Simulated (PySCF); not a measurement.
Method: coordinates at the PBE0-D3(BJ)/def2-SVP level, shielding tensors at PBE0/pcSseg-1 (GIAO), in PySCF 2.14.0 with density-fitted response routines (non-relativistic, no solvent model, averaged over atoms made equivalent by symmetry, fast rotation or ring inversion, one conformer).

δ = σ(ref) − σ, references computed at the same level: 1H (σref 31.27) and 13C (σref 184.41) against TMS. Shifts are as computed. Against solution values, carbons near 30 ppm lie about +2 ppm off and those near 130 ppm about +5 ppm; carbons on Cl a further +5 ppm. Of 1211 compounds with measured shifts, 218 miss one by over three times the rms of a fit or turn the order of signals round; such compounds aren't used in these exercises. Carbons bonded to Cl come out too deshielded.

Question: Order these molecules by the shift of their most deshielded carbon-bound hydrogen, lowest δ first.
A. O=C(F)c1ccc2ccccc2c1
B. O=c1cccco1
C. CCCCl

Answer: C (3.40 ppm, hydrogen on an sp3 CH2 bonded to Cl), B (7.58 ppm, hydrogen on a unsaturated ring CH), A (8.71 ppm, hydrogen on an aromatic CH).

Question: How many 13C and 1H signals does each give (equivalence by symmetry and fast rotation, but not about amide C–N or C=N bonds)? `C=C1C=C1CCC`, `CCCCl`, `O=c1cccco1`, `O=C(F)c1ccc2ccccc2c1`

Answer: C=C1C=C1CCC: 7 C, 6 H; CCCCl: 3 C, 3 H; O=c1cccco1: 5 C, 4 H; O=C(F)c1ccc2ccccc2c1: 11 C, 7 H.

Run times: 4 timed runs behind this (PBE0/pcSseg-1 NMR shielding; inputs of 11 to 20 atoms) took 6.7 to 46 s of wall time each, on one thread of Arm Neoverse V1 or Intel Xeon 6975P-C (where recorded). Some hosts were shared with other jobs, which can slow a run.
